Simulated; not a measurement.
Isoelectronic series with 11 electrons, all held in the configuration [Ne] 3s1, which need not be the ground one along the series. All-electron calculation, Dirac Kohn-Sham, PBE, spin-unpolarised, spherical densities, finite nucleus; Fermi nuclear charge, rms radius of each element as measured or else 0.836 A^(1/3) + 0.57 fm. Program: a radial shooting solver on a logarithmic mesh with Libxc functionals. Total energies (hartree) and mean radii <r> (bohr):

ion    E (hartree)   3s1/2    2p3/2    2p1/2
K8+     -580.13210   1.057   0.3459   0.3435
Co16+  -1267.36125  0.6389   0.2217   0.2187
Br24+  -2230.60436  0.4576   0.1631   0.1594
Tc32+  -3479.69987  0.3550   0.1288   0.1244
Sb40+  -5028.17463  0.2885   0.1063   0.1011
Pr48+   -6894.1138  0.2415  0.09035  0.08436
Ho56+   -9101.4220  0.2064  0.07842  0.07158
Re64+  -11681.9636  0.1789  0.06915  0.06142
Bi72+  -14678.4844  0.1566  0.06172  0.05303
Pa80+  -18149.4807  0.1380  0.05562  0.04591
Es88+  -22177.5632  0.1221  0.05052  0.03968
Bh96+  -26883.2359  0.1081  0.04618  0.03409

Time and hardware: 12 timed runs behind this needed 0.04 s of wall time each, on one thread of Arm Neoverse V2. The hosts were shared, so the times are rough.
